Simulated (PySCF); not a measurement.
Bonds (- single, = double, # triple, : aromatic): C1-N2, N2-C3, C3-C4, C3-C5, C5-Si6, Si6-F7, Si6-Si8, Si8-C3. C1 carries H9, H10, H11; N2 carries H12; C4 carries H13, H14, H15; C5 carries H16, H17; Si6 carries H18; Si8 carries H19, H20. Stereochemistry as in CN[C@@]1(C)C[Si@H](F)[SiH2]1. H16, H20 are cis to F7 on the ring; H17, H19 are trans to F7 on the ring.

Computational details: NMR shieldings at PBE0/pcSseg-1/GIAO, coordinates at the GFN2-xTB level, in PySCF 2.14 (no solvent, single conformer, non-relativistic Hamiltonian, averaged over atoms made equivalent by symmetry, fast rotation or ring inversion).

Shifts are taken against calculated references (same method and geometry level): TMS for ¹³C, ¹H, ²⁹Si; ¹⁵N vs NH3; CFCl3 for ¹⁹F.

```
      atoms  nucleus  count  Hirshfeld charge  δ (ppm)
        H18       ¹H      1             -0.07        ?
        Si8     ²⁹Si      1              0.23    -41.3
        H17       ¹H      1              0.04     1.57
         N2      ¹⁵N      1             -0.17     68.2
        Si6     ²⁹Si      1              0.36     35.8
        H20       ¹H      1             -0.07     4.69
        H19       ¹H      1             -0.07        ?
         C5      ¹³C      1             -0.17     44.7
        H12       ¹H      1              0.10        ?
         C1      ¹³C      1             -0.08        ?
         C4      ¹³C      1             -0.13        ?
H13/H14/H15       ¹H      3              0.04     1.38
         C3      ¹³C      1             -0.01     57.1
 H9/H10/H11       ¹H      3              0.04     2.52
         F7      ¹⁹F      1             -0.22   -215.0
        H16       ¹H      1              0.04     1.84
```

Complete the table.

Answers


- C1: 36.3 ppm, methyl carbon bonded to N; pulled downfield by the heteroatom
- C4: 30.4 ppm, methyl carbon; aliphatic region, no heteroatom directly attached
- H18: 6.19 ppm, hydrogen on a silicon bonded to C, F, Si, in a 4-membered ring
- H19: 4.58 ppm, hydrogen on a silicon bonded to C, Si, in a 4-membered ring
- H12: -0.40 ppm, hydrogen on an amine nitrogen; labile proton, position sensitive to the medium

OH/NH shifts are gas-phase values; hydrogen bonding in solution moves them, usually downfield. Shifts are as computed. Against solution values, carbons near 30 ppm lie about +3 ppm off and those near 130 ppm about +5 ppm. Of 1309 compounds with measured shifts, 239 miss one by over three times the rms of a fit or turn the order of signals round; such compounds aren't used in these exercises. Unscaled 19F shifts against computed CFCl3 carry errors that often reach 10 to 50 ppm. Experimental scales use liquid or dissolved standards, which lie at an offset from isolated NH3 (liquid NH3: subtract about 20 ppm).

The PBE0/pcSseg-1 NMR shielding run behind this (20 atoms in its input) took 54 s of wall time on one thread of Arm Neoverse V1, with a peak memory of 0.98 GiB. The host was shared with other jobs.
